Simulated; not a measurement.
The xenon ion Xe4+, configuration [Kr] 4d9.75 5s2 5p2.25 (fractional occupations, a model configuration). Calculated with a radial shooting solver on a logarithmic mesh with Libxc functionals: scalar-relativistic Kohn-Sham, Wu-Cohen GGA, spin-polarised, spherical densities, point nucleus; open shells are filled with parallel spins first (spin-orbit coupling, left out, can overturn this in heavy ions).

Local quantities along the radius. ELF = 1/(1 + alpha^2) is the electron localisation function; alpha = (tau - tau_W)/tau_unif compares the Pauli kinetic energy density with that of the uniform gas (summed over spins); 4 pi r^2 rho is in e/bohr. tau is taken from the large components.

r (bohr)    ELF    alpha  4 pi r^2 rho
0.001432  0.999  0.02378         3.876
0.00191   0.999  0.02474         6.248
0.002548  0.999  0.02666         9.898
0.003398  0.999  0.02996         15.32
0.004496  0.999  0.03528         22.76
0.005996  0.998  0.04453         32.86
0.007997  0.996  0.06103         44.97
0.01067   0.991  0.09280         57.39
0.01423   0.975   0.1603         67.01
0.01898   0.908   0.3178         70.37
0.02531   0.678   0.6885         66.74
0.03376   0.375    1.291         61.63
0.04502   0.348    1.370         65.00
0.06005   0.589   0.8353         79.79
0.08009   0.750   0.5777         91.24
0.106     0.638   0.7526         82.82
0.1413    0.343    1.385         66.59
0.1885    0.470    1.063         70.14
0.2514    0.746   0.5840         76.28
0.3353    0.642   0.7460         52.07
0.4473    0.196    2.022         27.08
0.5965    0.574   0.8615         28.39
0.7956    0.759   0.5639         26.51
1.061     0.488    1.025         13.73
1.415     0.306    1.504         6.158
1.873     0.647   0.7381         3.415
2.498     0.719   0.6245         1.228
3.331     0.268    1.654        0.1840
4.443     0.009    10.31      0.009129
5.926     0.000    169.4     0.0001042

On this mesh the ELF has minima near r = 0.039, 0.16, 0.45, 1.4 bohr, which separate the shells, and maxima near 0.0011 (1.00), 0.080 (0.75), 0.29 (0.76), 0.80 (0.76), 2.2 (0.75).

The run behind this took 0.25 s of wall time on one thread of Arm Neoverse V2. The host was shared with other jobs.
